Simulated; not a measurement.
Relaxation of C₄H₄CuO₁₀²⁻ (relaxed from a model of trans-[Cu(H2O)2(ox)2]2-, whose bonding it doesn't keep) with UKS r2SCAN-D4/def2-SVP.

```sh
$ dft run in.yaml --threads 2 --pin off --events-out ev --progress --plain --max-ram 32768MiB --backend cuda --devices 0, --max-vram 18GiB
```

```yaml
crystal:
  periodic: [false, false, false]
  atoms:
    - {symbol: C, position_ang: [2.359670, 1.266000, -0.085910]}
    - {symbol: C, position_ang: [1.265440, 2.359040, -0.077290]}
    - {symbol: C, position_ang: [-2.358480, -1.268100, 0.086930]}
    - {symbol: C, position_ang: [-1.262840, -2.359940, 0.076870]}
    - {symbol: Cu, position_ang: [0.000240, -0.000880, -0.000090]}
    - {symbol: O, position_ang: [-0.143950, -0.143080, 2.365230]}
    - {symbol: O, position_ang: [0.143970, 0.142700, -2.365430]}
    - {symbol: O, position_ang: [1.959430, 0.078860, 0.129750]}
    - {symbol: O, position_ang: [3.541290, 1.583130, -0.241540]}
    - {symbol: O, position_ang: [1.580240, 3.542120, -0.225870]}
    - {symbol: O, position_ang: [0.080640, 1.955370, 0.144240]}
    - {symbol: O, position_ang: [-1.959460, -0.079510, -0.122210]}
    - {symbol: O, position_ang: [-3.539650, -1.588570, 0.238590]}
    - {symbol: O, position_ang: [-1.575860, -3.542890, 0.230440]}
    - {symbol: O, position_ang: [-0.079260, -1.955940, -0.150670]}
    - {symbol: H, position_ang: [-0.380980, 0.746360, 2.663770]}
    - {symbol: H, position_ang: [0.754030, -0.322440, 2.676540]}
    - {symbol: H, position_ang: [-0.750930, 0.337330, -2.676680]}
    - {symbol: H, position_ang: [0.366450, -0.749550, -2.666670]}
basis:
  gaussian: {orbitals: def2-SVP}
total_charge: -2
magnetization: {spin_polarized: true, initial_magnetization: 1}
hamiltonian: {xc: r2scan, dispersion: d4}
scf: {lower_state_search: "off"}
output: {orbitals: {seedname: orbitals}}
relax: {f_tol: 0.03, max_steps: 70}
```

It took 55 s on 2 threads of AMD EPYC 7R13 on a shared host and a share (18 GiB) of an NVIDIA H100 80GB HBM3, peak host memory 0.96 GiB.

Positions (Å) and forces (eV/Å) at steps 1, 2, 3, 4, 5, 6, 7, 8, 9, 10, 11, 12 of 12:

```xyz
19
step=1 energy=-69291.4359 eV
C     2.360    1.266   -0.086    1.060    0.438   -0.061
C     1.265    2.359   -0.077    0.445    1.053   -0.056
C    -2.358   -1.268    0.087   -1.049   -0.454    0.060
C    -1.263   -2.360    0.077   -0.447   -1.063    0.063
Cu    0.000   -0.001    0.000    0.005    0.009    0.001
O    -0.144   -0.143    2.365   -0.363   -0.361    0.482
O     0.144    0.143   -2.365    0.360    0.358   -0.483
O     1.959    0.079    0.130   -0.541   -0.918    0.177
O     3.541    1.583   -0.242    0.243    0.208   -0.073
O     1.580    3.542   -0.226    0.203    0.247   -0.072
O     0.081    1.955    0.144   -0.925   -0.527    0.182
O    -1.959   -0.080   -0.122    0.537    0.922   -0.177
O    -3.540   -1.589    0.239   -0.250   -0.198    0.073
O    -1.576   -3.543    0.230   -0.202   -0.243    0.069
O    -0.079   -1.956   -0.151    0.920    0.527   -0.186
H    -0.381    0.746    2.664    0.333    0.004   -0.255
H     0.754   -0.322    2.677    0.009    0.327   -0.246
H    -0.751    0.337   -2.677   -0.009   -0.325    0.245
H     0.366   -0.750   -2.667   -0.330   -0.003    0.257
19
step=2 energy=-69291.7928 eV
C     2.394    1.291   -0.053    0.726    0.174   -0.150
C     1.290    2.394   -0.043    0.182    0.725   -0.141
C    -2.393   -1.293    0.054   -0.722   -0.185    0.142
C    -1.288   -2.395    0.043   -0.181   -0.726    0.146
Cu    0.001   -0.001    0.000    0.002    0.005    0.000
O    -0.197   -0.201    2.425    1.524    1.664    0.821
O     0.198    0.200   -2.424   -1.534   -1.651   -0.827
O     1.968    0.093    0.135   -0.261   -0.304    0.205
O     3.578    1.601   -0.220   -0.183    0.013    0.087
O     1.598    3.579   -0.203    0.009   -0.183    0.086
O     0.094    1.964    0.150   -0.313   -0.253    0.214
O    -1.967   -0.094   -0.129    0.260    0.307   -0.205
O    -3.576   -1.606    0.218    0.179   -0.006   -0.083
O    -1.594   -3.580    0.207   -0.010    0.183   -0.089
O    -0.093   -1.965   -0.156    0.309    0.251   -0.214
H    -0.317    0.798    2.483    0.112   -1.612   -0.453
H     0.806   -0.257    2.500   -1.580    0.002   -0.475
H    -0.803    0.273   -2.501    1.564   -0.029    0.476
H     0.301   -0.801   -2.485   -0.084    1.624    0.459
19
step=3 energy=-69292.0033 eV
C     2.410    1.301   -0.039    0.463    0.179   -0.014
C     1.300    2.410   -0.028    0.185    0.464   -0.009
C    -2.409   -1.304    0.040   -0.458   -0.181    0.015
C    -1.298   -2.411    0.028   -0.187   -0.464    0.007
Cu    0.001   -0.001    0.000    0.000    0.002   -0.001
O    -0.183   -0.184    2.538    2.315    2.460   -0.800
O     0.185    0.183   -2.538   -2.343   -2.436    0.790
O     1.970    0.103    0.165   -0.192   -0.150    0.144
O     3.595    1.609   -0.191   -0.311   -0.090    0.053
O     1.604    3.596   -0.172   -0.093   -0.311    0.052
O     0.105    1.966    0.182   -0.158   -0.188    0.152
O    -1.969   -0.105   -0.159    0.192    0.150   -0.147
O    -3.594   -1.612    0.189    0.309    0.093   -0.051
O    -1.601   -3.598    0.176    0.093    0.311   -0.054
O    -0.103   -1.967   -0.187    0.157    0.186   -0.150
H    -0.275    0.807    2.294   -0.250   -1.952    0.342
H     0.815   -0.218    2.312   -1.931   -0.369    0.306
H    -0.813    0.234   -2.314    1.926    0.337   -0.297
H     0.260   -0.810   -2.295    0.285    1.959   -0.339
19
step=4 energy=-69292.3066 eV
C     2.417    1.310    0.028    0.443    0.144   -0.047
C     1.306    2.418    0.040    0.148    0.445   -0.061
C    -2.409   -1.303   -0.038   -0.456   -0.148    0.070
C    -1.299   -2.411   -0.048   -0.155   -0.461    0.069
Cu    0.004    0.003   -0.003    0.022    0.029   -0.006
O    -0.056   -0.055    2.572    1.570    1.631   -0.739
O     0.045    0.040   -2.544   -1.543   -1.609    0.618
O     1.971    0.107    0.195   -0.181   -0.117    0.147
O     3.603    1.618   -0.105   -0.301   -0.085    0.072
O     1.611    3.605   -0.085   -0.086   -0.300    0.076
O     0.106    1.967    0.212   -0.120   -0.175    0.157
O    -1.963   -0.100   -0.202    0.162    0.111   -0.136
O    -3.595   -1.612    0.094    0.304    0.086   -0.079
O    -1.603   -3.598    0.083    0.087    0.309   -0.085
O    -0.099   -1.961   -0.227    0.122    0.152   -0.139
H    -0.179    0.898    2.270   -0.124   -1.323    0.282
H     0.905   -0.133    2.282   -1.334   -0.193    0.266
H    -0.920    0.126   -2.274    1.306    0.179   -0.214
H     0.155   -0.917   -2.252    0.137    1.323   -0.252
19
step=5 energy=-69292.5756 eV
C     2.419    1.313    0.078    0.288    0.103    0.012
C     1.308    2.420    0.089    0.117    0.300    0.064
C    -2.411   -1.305   -0.088   -0.299   -0.129   -0.054
C    -1.300   -2.413   -0.096   -0.116   -0.298   -0.058
Cu    0.005    0.004   -0.016    0.049    0.034    0.108
O     0.071    0.070    2.557    0.335    0.356   -0.024
O    -0.085   -0.102   -2.548   -0.594   -0.367    0.210
O     1.967    0.109    0.237   -0.138   -0.118    0.051
O     3.605    1.620   -0.028   -0.170   -0.053    0.027
O     1.611    3.609   -0.005   -0.060   -0.177    0.013
O     0.107    1.963    0.255   -0.131   -0.132    0.030
O    -1.958   -0.102   -0.254    0.113    0.140   -0.041
O    -3.597   -1.612    0.016    0.181    0.065   -0.004
O    -1.603   -3.600    0.005    0.062    0.178   -0.007
O    -0.100   -1.956   -0.275    0.123    0.095   -0.030
H    -0.119    0.956    2.186   -0.021   -0.210   -0.022
H     0.968   -0.066    2.191   -0.221   -0.053   -0.030
H    -0.972    0.076   -2.155    0.465   -0.025   -0.161
H     0.084   -0.983   -2.148    0.017    0.291   -0.082
19
step=6 energy=-69292.6589 eV
C     2.425    1.317    0.153    0.080    0.014    0.035
C     1.311    2.426    0.166   -0.023    0.075   -0.098
C    -2.412   -1.306   -0.160   -0.068    0.024    0.057
C    -1.301   -2.416   -0.166    0.041   -0.058    0.060
Cu    0.009    0.005   -0.013    0.011    0.027    0.005
O     0.201    0.213    2.573    0.150   -0.083    0.207
O    -0.218   -0.223   -2.548   -0.184   -0.003   -0.230
O     1.966    0.109    0.283   -0.060   -0.035   -0.017
O     3.609    1.623    0.060   -0.043   -0.019    0.029
O     1.610    3.612    0.080   -0.013   -0.042    0.069
O     0.104    1.960    0.291    0.004   -0.037    0.010
O    -1.951   -0.099   -0.293    0.006   -0.005    0.009
O    -3.596   -1.609   -0.060    0.022    0.004   -0.054
O    -1.600   -3.601   -0.067    0.005    0.021   -0.060
O    -0.094   -1.952   -0.306   -0.009   -0.006    0.026
H    -0.019    1.047    2.125   -0.043    0.112   -0.123
H     1.040   -0.003    2.123   -0.058    0.007   -0.022
H    -1.076   -0.032   -2.121    0.122    0.040    0.016
H    -0.008   -1.071   -2.118    0.061   -0.035    0.081
19
step=7 energy=-69292.7034 eV
C     2.424    1.316    0.184    0.010    0.087   -0.017
C     1.310    2.426    0.190    0.086    0.015   -0.036
C    -2.415   -1.310   -0.175   -0.015   -0.088    0.020
C    -1.302   -2.421   -0.180   -0.090   -0.021    0.022
Cu    0.007    0.003   -0.015   -0.016   -0.011    0.014
O     0.314    0.324    2.665    0.058    0.030   -0.152
O    -0.331   -0.332   -2.672   -0.061   -0.042    0.145
O     1.957    0.106    0.264   -0.003   -0.070   -0.009
O     3.610    1.622    0.130   -0.049   -0.059    0.034
O     1.611    3.614    0.146   -0.059   -0.055    0.036
O     0.101    1.953    0.265   -0.066    0.002   -0.002
O    -1.947   -0.102   -0.276    0.001    0.080    0.006
O    -3.601   -1.614   -0.107    0.053    0.057   -0.033
O    -1.604   -3.607   -0.117    0.061    0.054   -0.033
O    -0.094   -1.950   -0.280    0.077    0.002    0.009
H     0.005    1.070    2.115    0.062   -0.036    0.092
H     1.067    0.021    2.120   -0.056    0.068    0.103
H    -1.089   -0.035   -2.129    0.092   -0.083   -0.102
H    -0.023   -1.085   -2.128   -0.085    0.069   -0.097
19
step=8 energy=-69292.6640 eV rejected
C     2.416    1.314    0.172   -0.152   -0.730    0.058
C     1.305    2.423    0.161   -0.699   -0.277    0.461
C    -2.411   -1.309   -0.171    0.240    0.754   -0.101
C    -1.300   -2.420   -0.164    0.781    0.329   -0.241
Cu    0.003    0.002   -0.010   -0.006    0.000    0.018
O     0.345    0.351    2.662    0.063    0.048   -0.066
O    -0.355   -0.356   -2.672   -0.073   -0.066    0.078
O     1.956    0.088    0.221   -0.151    0.521   -0.016
O     3.604    1.594    0.201    0.226    0.354   -0.070
O     1.581    3.611    0.202    0.373    0.321   -0.190
O     0.083    1.956    0.231    0.445   -0.152   -0.137
O    -1.953   -0.081   -0.230    0.147   -0.584    0.002
O    -3.598   -1.591   -0.178   -0.308   -0.361    0.064
O    -1.575   -3.608   -0.175   -0.392   -0.319    0.109
O    -0.076   -1.954   -0.226   -0.511    0.142    0.032
H     0.052    1.103    2.115   -0.012   -0.001    0.037
H     1.096    0.041    2.122   -0.006   -0.004    0.041
H    -1.111   -0.052   -2.134    0.031   -0.002   -0.039
H    -0.061   -1.111   -2.128    0.005    0.027   -0.041
19
step=9 energy=-69292.7104 eV
C     2.419    1.312    0.187    0.012   -0.008    0.021
C     1.305    2.421    0.194   -0.012    0.013   -0.047
C    -2.411   -1.307   -0.178   -0.015    0.001   -0.024
C    -1.298   -2.417   -0.182    0.008   -0.012    0.014
Cu    0.005    0.003   -0.012   -0.004   -0.006    0.022
O     0.316    0.324    2.660    0.076    0.073   -0.075
O    -0.337   -0.339   -2.675   -0.041   -0.048    0.034
O     1.951    0.100    0.262    0.024    0.004   -0.003
O     3.605    1.614    0.145   -0.010   -0.003    0.011
O     1.604    3.609    0.159   -0.004   -0.013    0.029
O     0.095    1.949    0.262    0.007    0.028    0.017
O    -1.944   -0.097   -0.273   -0.028    0.005    0.004
O    -3.597   -1.608   -0.123    0.016    0.006   -0.007
O    -1.597   -3.604   -0.131    0.006    0.014   -0.018
O    -0.089   -1.946   -0.275   -0.001   -0.028   -0.005
H     0.030    1.093    2.130    0.008   -0.050    0.046
H     1.090    0.045    2.134   -0.053    0.006    0.046
H    -1.102   -0.052   -2.141    0.030   -0.016   -0.031
H    -0.045   -1.103   -2.142   -0.020    0.033   -0.033
19
step=10 energy=-69292.7147 eV
C     2.421    1.314    0.202    0.008    0.001    0.007
C     1.307    2.424    0.205    0.000    0.009   -0.006
C    -2.412   -1.307   -0.186    0.005   -0.002   -0.010
C    -1.298   -2.417   -0.188    0.000    0.006   -0.003
Cu    0.004    0.003    0.002   -0.024   -0.023   -0.064
O     0.347    0.352    2.663    0.017    0.018    0.008
O    -0.374   -0.375   -2.699   -0.011   -0.017   -0.007
O     1.954    0.102    0.262    0.000    0.000    0.003
O     3.607    1.618    0.176   -0.003    0.000    0.004
O     1.607    3.612    0.183   -0.001   -0.004    0.006
O     0.096    1.953    0.262    0.001    0.001    0.007
O    -1.944   -0.096   -0.265   -0.011    0.010    0.006
O    -3.598   -1.609   -0.145    0.003    0.003   -0.006
O    -1.596   -3.605   -0.150    0.003    0.003   -0.008
O    -0.089   -1.945   -0.267    0.009   -0.012    0.004
H     0.048    1.109    2.126    0.014   -0.005    0.020
H     1.107    0.058    2.128   -0.004    0.012    0.020
H    -1.121   -0.070   -2.154   -0.001   -0.002    0.011
H    -0.065   -1.122   -2.154   -0.004    0.003    0.008
19
step=11 energy=-69292.7158 eV
C     2.418    1.312    0.216    0.004   -0.066    0.026
C     1.305    2.422    0.217   -0.065   -0.007    0.007
C    -2.410   -1.306   -0.208   -0.011    0.038   -0.027
C    -1.296   -2.415   -0.210    0.045   -0.003   -0.009
Cu    0.002    0.002   -0.004    0.022    0.018    0.029
O     0.402    0.405    2.703    0.048    0.075   -0.133
O    -0.442   -0.443   -2.736   -0.045   -0.050    0.257
O     1.949    0.098    0.259    0.010    0.066   -0.007
O     3.605    1.613    0.212   -0.009    0.021   -0.013
O     1.602    3.610    0.215    0.023    0.002   -0.009
O     0.092    1.950    0.257    0.061    0.007    0.000
O    -1.942   -0.092   -0.265   -0.020   -0.049    0.001
O    -3.597   -1.606   -0.190    0.021   -0.012    0.010
O    -1.593   -3.604   -0.194   -0.015    0.019    0.006
O    -0.084   -1.942   -0.263   -0.053   -0.021   -0.007
H     0.085    1.143    2.147    0.015   -0.082    0.072
H     1.143    0.092    2.150   -0.067    0.006    0.057
H    -1.146   -0.093   -2.154    0.080   -0.047   -0.129
H    -0.092   -1.146   -2.154   -0.046    0.084   -0.131
19
step=12 energy=-69292.7182 eV
C     2.418    1.313    0.216   -0.007    0.001    0.003
C     1.305    2.422    0.216    0.001   -0.007    0.000
C    -2.413   -1.309   -0.211    0.005    0.001   -0.003
C    -1.300   -2.418   -0.211    0.001    0.005   -0.001
Cu    0.002    0.002   -0.003   -0.004   -0.004   -0.004
O     0.409    0.412    2.709    0.001   -0.003    0.005
O    -0.423   -0.424   -2.720   -0.001    0.005    0.002
O     1.950    0.100    0.263    0.002   -0.001   -0.001
O     3.605    1.615    0.204    0.004    0.001   -0.001
O     1.603    3.610    0.205    0.001    0.004   -0.001
O     0.093    1.950    0.262   -0.001    0.002    0.000
O    -1.945   -0.096   -0.266    0.000    0.000    0.002
O    -3.600   -1.611   -0.191   -0.004   -0.001    0.001
O    -1.598   -3.606   -0.192   -0.001   -0.003    0.000
O    -0.089   -1.946   -0.267   -0.001    0.000    0.001
H     0.085    1.142    2.152    0.001    0.002   -0.004
H     1.142    0.090    2.153    0.000    0.001   -0.002
H    -1.149   -0.097   -2.159    0.001    0.000    0.000
H    -0.094   -1.149   -2.159    0.002   -0.004    0.003
```

A multiply charged anion in the gas phase is held together partly by the finite basis. The highest occupied level of the charge -2 doublet lies above zero (up to 1.86 eV). The electron is either unbound and held by the finite basis, or the level is raised by self-interaction error. In the doublet geometry the species has come apart into loosely held pieces. Another isomer (doublet) lies 0.32 eV lower at PBE0-D4/def2-TZVP; other spin states weren't run for this one.
